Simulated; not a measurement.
C2H6GaNSi can be A, `C/N=[C]1/[SiH2][GaH]1`, or B, `C#[C][Ga]([NH2])[SiH3]`.

Isolated molecules relaxed with PBE0-D4/def2-TZVP; ΔE leaves out vibrations. CCSD(T)/CBS is the MP2 limit (def2-TZVPP, def2-QZVPP) plus CCSD(T) − MP2 in def2-TZVPP, frozen cores. DFT in def2-TZVPP. B3LYP here is the variant with VWN-RPA as its local correlation; programs differ in this. For Ga outer-core shells are correlated without core-valence functions, which leaves a few kJ/mol of doubt a bond. Scalar relativity is left out up to krypton. Each species was taken in one conformer, which may not be the lowest.

Problem. Which is lower in electronic energy at CCSD(T)/CBS, and by how much? (An estimate is asked.)

Solution. The calculation gave: B, by 200.0 kJ/mol.

Problem. Give E(B) − E(A) in kJ/mol with HF/def2-TZVPP, ωB97M-V, B3LYP-D4, MP2/def2-TZVPP, LDA (SPW92), BLYP-D4, PBE-D4. (An estimate is asked.)

Solution. The program gave: HF/def2-TZVPP -243.6, ωB97M-V -187.1, B3LYP-D4 -169.3, MP2/def2-TZVPP -207.4, LDA (SPW92) -109.8, BLYP-D4 -151.2, PBE-D4 -127.3. None reverses the order clearly.

Problem. Does the order hold for the free energy at 298.15 K (harmonic terms from PBE0-D4)? (Best estimate.)

Solution. The calculation gave: Yes: G(B) − G(A) = -208.9 kJ/mol, for one conformer each. Modes under 60 cm⁻¹, often nearly free rotors, make the harmonic entropy too high.

Largest T1 diagnostic: 0.018.

In def2-TZVPP, CCSD(T) changes the Hartree–Fock value by +46.0 kJ/mol (the triples alone add +12.6 kJ/mol) and MP2 changes it by +36.2 kJ/mol. From r2SCAN to r2SCAN0 (25 % exact exchange), in def2-TZVPP and without D4, E(B) − E(A) moves by −14.8 kJ/mol.

Wall times of runs on species here (11 atoms): BLYP-D4/def2-TZVPP single point (2 runs), 2.4 to 3.6 s each on 2 to 4 threads; PBE0-D4/def2-TZVP vibrational analysis (2 runs), 51 s to 3.5 min each on 2 to 4 threads, plus one NVIDIA H100 GPU for one of the runs. They ran on AMD EPYC 7B13 or AMD EPYC 7R13. The hosts and some GPUs were shared, so the times are rough. The program was a development build.
